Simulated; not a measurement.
Task: Coulomb parameter of the 4f shell of the promethium ion Pm+ in the model configuration [Xe] 4f4 5d1 6s1, as a second difference U = [E(n + 1) + E(n - 1) - 2 E(n)] / (1)^2 with all orbitals relaxed. "Bare": the charge of the atom changes with n. "Screened": the 5d shell takes up the change at fixed total charge, which measures U(4f,4f) + U(5d,5d) - 2 U(4f,5d). Method: scalar-relativistic Kohn-Sham, r2SCAN, spin-unpolarised, spherical densities, finite nucleus; meta-GGA in the generalised Kohn-Sham scheme; Fermi nuclear charge, rms radius 4.962 fm; computed with a radial shooting solver on a logarithmic mesh with Libxc functionals. Estimate both.

Result: U(bare) = 14.735 eV, U(screened by 5d) = 4.650 eV, against the Slater integral F0(4f,4f) = 26.601 eV with frozen orbitals.

Time and hardware: 5 timed runs behind this took 0.11 to 0.28 s of wall time each (median 0.12 s), on one thread (processor not recorded).
